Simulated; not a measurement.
The numbers below are computed, except where a source is named.
All-electron atom: Mt V in [Rn] 5f14 6d5 (the NIST ground configuration). Code: a radial shooting solver on a logarithmic mesh with Libxc functionals. Model: non-relativistic Kohn-Sham, exchange-only PBE, spin-polarised, spherical densities, point nucleus; open shells are filled with parallel spins first (spin-orbit coupling, left out, can overturn this in heavy ions); relativity is left out, which matters for an element this heavy.

Normalised radial functions P(r) = r R(r), r in bohr:

r	5f down
0.001763	0.0000
0.002738	0.0000
0.004285	0.0000
0.006707	0.0001
0.0105	0.0005
0.01643	0.0024
0.02572	0.0112
0.04025	0.0468
0.0625	0.1588
0.09782	0.4185
0.1531	0.7171
0.2396	0.5222
0.3751	-0.4872
0.5871	-1.2873
0.9189	-0.9655
1.427	-0.3283
2.233	-0.0453
3.495	-0.0018
5.471	0.0000

5f down: eigenvalue -108.93 eV, 1 radial node at r = 0.311 bohr, <r> = 0.736 bohr, 90 % of the charge inside 1.11 bohr.

Run time: the calculation behind this took 0.79 s of wall time on one thread (processor not recorded).
